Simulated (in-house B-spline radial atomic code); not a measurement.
Inner levels of nobelium as electrons are removed. A shift is the extra binding of the orbital against the neutral atom ([Rn] 5f14 7s2). The density at the nucleus is averaged over the nuclear charge. Computed with a radial B-spline atomic code at the basis-set limit: Dirac-Hartree-Fock, average of the configuration, finite nuclei.

| ion | configuration | shift of 1s1/2 (eV) | radius of 1s1/2 (bohr) | Σ<r²> (bohr²) | change of density at nucleus (bohr⁻³) |
| --- | --- | --- | --- | --- | --- |
| No76+ | [Ar] 3d8 | 5845.93 | 0.011617 | 0.29271 | -146592 |
| No77+ | [Ar] 3d7 | 6103.39 | 0.011617 | 0.27472 | -141121 |
| No78+ | [Ar] 3d6 | 6363.39 | 0.011617 | 0.2571 | -135572 |
| No79+ | [Ar] 3d5 | 6625.92 | 0.011617 | 0.23985 | -129944 |
| No80+ | [Ar] 3d4 | 6890.99 | 0.011617 | 0.22296 | -124236 |
| No81+ | [Ar] 3d3 | ? | ? | ? | ? |
| No82+ | [Ar] 3d2 | 7428.75 | 0.011617 | 0.19021 | -112582 |
| No83+ | [Ar] 3d1 | ? | ? | ? | ? |
| No84+ | [Ne] 3s2 3p6 | ? | ? | ? | ? |
| No85+ | [Ne] 3s2 3p5 | 8282.26 | 0.011616 | 0.14048 | -106509 |
| No86+ | [Ne] 3s2 3p4 | 8590.15 | 0.011614 | 0.12242 | -112543 |
| No87+ | [Ne] 3s2 3p3 | 8900.35 | 0.011613 | 0.10462 | -118713 |
| No88+ | [Ne] 3s2 3p2 | 9212.88 | 0.011611 | 0.087075 | -125021 |
| No89+ | [Ne] 3s2 3p1 | 9527.72 | 0.01161 | 0.069778 | -131471 |
| No90+ | [Ne] 3s2 | 9844.9 | 0.011608 | 0.052726 | -138064 |
| No91+ | [Ne] 3s1 | 10163.1 | 0.011607 | 0.036763 | -389257 |
| No92+ | [He] 2s2 2p6 | 10483.4 | 0.011606 | 0.020989 | -644036 |
| No93+ | [He] 2s2 2p5 | 11225.9 | 0.0116 | 0.018291 | -669474 |
| No94+ | [He] 2s2 2p4 | 11974.5 | 0.011593 | 0.015647 | -695573 |
| No95+ | [He] 2s2 2p3 | 12729.1 | 0.011587 | 0.013056 | -722348 |
| No96+ | [He] 2s2 2p2 | 13489.8 | 0.01158 | 0.010516 | -749815 |
| No97+ | [He] 2s2 2p1 | 14256.6 | 0.011573 | 0.0080275 | -777988 |
| No98+ | [He] 2s2 | 15029.5 | 0.011566 | 0.0055882 | -806885 |
| No99+ | [He] 2s1 | 15770.9 | 0.011565 | 0.0029663 | -1.76232e+06 |
| No100+ | 1s2 | 16517 | 0.01156 | 0.00038122 | -2.73251e+06 |
| No101+ | 1s1 | 18801.2 | 0.011499 | 0.00018859 | -7.50235e+06 |

(1) Fill in the row of No81+.

(2) Fill in the row of No83+.

(3) Fill in the row of No84+.

Results:

(1) shift of 1s1/2 (eV): 7158.59; radius of 1s1/2 (bohr): 0.011617; Σ<r²> (bohr²): 0.20642; change of density at nucleus (bohr⁻³): -118449.

(2) shift of 1s1/2 (eV): 7701.44; radius of 1s1/2 (bohr): 0.011617; Σ<r²> (bohr²): 0.17434; change of density at nucleus (bohr⁻³): -106636.

(3) shift of 1s1/2 (eV): 7976.69; radius of 1s1/2 (bohr): 0.011617; Σ<r²> (bohr²): 0.15879; change of density at nucleus (bohr⁻³): -100609.

Cost: 27 timed runs behind this took 0.12 to 2.5 s of wall time each (median 0.46 s), on one thread (processor not recorded).
